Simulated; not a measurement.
Series: 14-atom H-ended GeSn nanodots. All species are isolated molecules in the gas phase. Each species was relaxed from one start; no search for lower structures was made at this level. In the def2 sets, heavy atoms carry core potentials. All members: neutral, multiplicity 1. Level: PBE0-D3(BJ)/def2-SVP // PBE-D3(BJ)/def2-SVP.  The sites of the replaced atoms aren't shown; other arrangements give other values. Orbital energies are measured against the vacuum level.

```json
[
 {"species": "Ge14H20 nanodot", "k (number of Sn atoms)": "0", "HOMO (eV)": "-7.04"},
 {"species": "Ge13Sn1H20 nanodot, form with Sn on one chosen set of sites", "k (number of Sn atoms)": "1", "HOMO (eV)": "-7.00"},
 {"species": "Ge12Sn2H20 nanodot, form with Sn on one chosen set of sites", "k (number of Sn atoms)": "2", "HOMO (eV)": "-6.98"},
 {"species": "Ge11Sn3H20 nanodot, form with Sn on one chosen set of sites", "k (number of Sn atoms)": "3", "HOMO (eV)": "withheld"},
 {"species": "Ge10Sn4H20 nanodot, form with Sn on one chosen set of sites", "k (number of Sn atoms)": "4", "HOMO (eV)": "-6.95"},
 {"species": "Ge6Sn8H20 nanodot, form with Sn on one chosen set of sites", "k (number of Sn atoms)": "8", "HOMO (eV)": "-6.82"}
]
```

Fit HOMO = a + b·x to the 5 complete rows by least squares, with x = k, the number of Sn atoms. Give a, b and the rms residual, and predict the withheld value.

Means of the 5 rows: x̄ = 3, ȳ = -6.958 eV. Σ(x − x̄)² = 40 and Σ(x − x̄)(y − ȳ) = 1.05, so b = 0.026 and a = ȳ − b·x̄ = -7.036 eV. The rms residual is 0.010 eV. At x = 3 the line gives -6.96 eV. The run for Ge11Sn3H20 nanodot, form with Sn on one chosen set of sites gave -6.94 eV, so the line is off by 0.02 eV, within twice the rms residual.

Codes: unnamed code.
